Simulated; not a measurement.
A set of 12 reactions (ligand exchange), with CCSD(T)/CBS values in kJ/mol:

| reaction | ΔE |
| --- | --- |
| `[NH2][GaH][SiH2]C=O` + HBr → `O=C[SiH2]Br` + `[NH2][GaH2]` | -69.9 |
| `C=CB(C)Cl` + `N=C=O` → `CB(Cl)N=C=O` + `C=C` | -81.9 |
| `[F][GeH2][SiH2]S` + `[OH][AlH2]` → `[AlH2][O][SiH2]S` + `[F][GeH3]` | -112.2 |
| `C[SiH2][GeH2][SH]` + NH₃ → `N[SiH2][GeH2][SH]` + CH₄ | -42.9 |
| `[CH3][SbH][SiH3]` + `F[SiH2]P` → `F[SiH2]P[SiH3]` + `[CH3][SbH2]` | 7.8 |
| `[CH3][Sn][NH2]` + H₂S → `[CH3][Sn][SH]` + NH₃ | -62.0 |
| `BN[SiH]1CN1` + `O[SiH](S)Cl` → `BO[SiH](S)Cl` + `N[SiH]1CN1` | 6.9 |
| `[SiH3]O[Si]Br` + CH₃OH → `CO[Si]Br` + `O[SiH3]` | 6.8 |
| `N[SiH2]S[SiH](N)O` + `[SiH3]S` → `N[SiH](O)S[SiH3]` + `N[SiH2]S` | 15.1 |
| `CN(C)[SiH3]` + `O[SiH](O)S` → `O[SiH](O)S[SiH3]` + `CNC` | -21.0 |
| `[OH][GeH2][F]` + `BCS` → `BC[S][GeH2][F]` + H₂O | -19.8 |
| `C=C[SiH2][SiH](O)O` + `[AlH2][SH]` → `C=C[SiH2][S][AlH2]` + `O[SiH2]O` | -81.2 |

Calculated with an electronic-structure code (gas phase, PBE0-D4/def2-TZVP geometries, no zero-point term in ΔE). CCSD(T)/CBS is the MP2 limit (def2-TZVPP, def2-QZVPP) plus CCSD(T) − MP2 in def2-TZVPP, frozen cores. This one scheme is used for every species. DFT in def2-TZVPP. B3LYP here is the variant with VWN-RPA as its local correlation; programs differ in this. Elements past krypton have def2 core potentials. For Br, Ga, Ge, Sb, Sn outer-core shells are correlated without core-valence functions, which leaves a few kJ/mol of doubt a bond. Scalar relativity is left out up to krypton. One conformer a species, not always the lowest.

(1) Give the mean, mean absolute and largest difference (level minus CCSD(T)/CBS, kJ/mol) for: PBE-D4, B3LYP-D4, ωB97X-V, B2PLYP, PBE, r2SCAN, PBE0, B3LYP, CCSD/def2-TZVPP, HF/def2-QZVPP, MP2/def2-QZVPP, SCS-MP2/def2-QZVPP, HF/CBS(def2), CCSD/CBS(def2). (Estimate.)

The largest T1 diagnostic in the set is 0.018, for `N=C=O` (customary mark 0.02).

CCSD(T)/CBS is a level of theory with its own doubt, and the functionals carry their triple-zeta basis error, so these figures describe this set and don't rank the functionals.

## Answers

(1) Computed: 
```csv
level,mean,mean absolute,largest
PBE-D4,4.5,8.0,23.7
B3LYP-D4,0.6,3.1,7.0
ωB97X-V,0.5,2.6,8.3
B2PLYP,-0.3,3.1,9.8
PBE,4.5,7.4,23.6
r2SCAN,0.3,3.3,5.2
PBE0,1.8,4.8,13.6
B3LYP,0.7,4.1,11.2
CCSD/def2-TZVPP,0.7,3.3,9.4
HF/def2-QZVPP,-6.8,11.9,-31.1
MP2/def2-QZVPP,-2.6,2.8,-11.5
SCS-MP2/def2-QZVPP,-2.5,4.4,-11.1
HF/CBS(def2),-6.9,12.0,-31.5
CCSD/CBS(def2),-0.7,1.7,-3.2
```

Wall-clock times of runs on species here (2 to 14 atoms): PBE-D4/def2-TZVPP single point (47 runs), 0.2 to 39 s each on 2 to 4 threads, plus one NVIDIA H100 GPU for 2 of the runs; wB97X-V/def2-TZVPP single point (47 runs), 0.45 to 18 s each on 2 to 4 threads, plus one NVIDIA H100 GPU for 2 of the runs; MP2/def2-QZVPP single point (35 runs), 4.3 to 39 s each on 2 to 4 threads, plus one NVIDIA H100 GPU for 2 of the runs; PBE0-D4/def2-TZVP vibrational analysis (38 runs), 0.8 s to 3.6 min each on 2 to 4 threads. They ran on various AMD EPYC, Arm Neoverse and Intel Xeon processors (where recorded). Some hosts and some GPUs were shared with other jobs. The program was a development build.
